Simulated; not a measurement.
All-electron atom: U in [Rn] 5f2.5 6d3 7p0.5 (fractional occupations, a model configuration). All-electron calculation, Dirac Kohn-Sham, LDA (Slater exchange, Perdew-Wang correlation), spin-unpolarised, spherical densities, finite nucleus; open shells are shared between the two j in proportion to 2j + 1; Fermi nuclear charge, rms radius 5.8571 fm. Program: a radial shooting solver on a logarithmic mesh with Libxc functionals.

Spin-orbit splittings of the eigenvalues, e(l+1/2) - e(l-1/2), with zeta = 2 splitting/(2l+1) and mean radii in bohr:

| shell | occ. | splitting (eV) | zeta (eV) | <r> j=l-1/2 | <r> j=l+1/2 |
|---|---|---|---|---|---|
| 2p | 6 | 3823 | 2548 | 0.04578 | 0.05600 |
| 3p | 6 | 880.5 | 587.0 | 0.1383 | 0.1567 |
| 3d | 10 | 178.9 | 71.55 | 0.1351 | 0.1405 |
| 4p | 6 | 229.8 | 153.2 | 0.3184 | 0.3551 |
| 4d | 10 | 42.30 | 16.92 | 0.3518 | 0.3628 |
| 4f | 14 | 11.02 | 3.149 | 0.3521 | 0.3575 |
| 5p | 6 | 54.75 | 36.50 | 0.6941 | 0.7736 |
| 5d | 10 | 8.134 | 3.254 | 0.8667 | 0.8948 |
| 5f | 2.5 | 0.8666 | 0.2476 | 1.443 | 1.493 |
| 6p | 6 | 9.094 | 6.062 | 1.641 | 1.885 |
| 6d | 3 | 0.5075 | 0.2030 | 3.131 | 3.362 |
| 7p | 0.5 | 0.5664 | 0.3776 | 5.433 | 6.405 |

Run time: the calculation behind this took 0.28 s of wall time on one thread (processor not recorded).
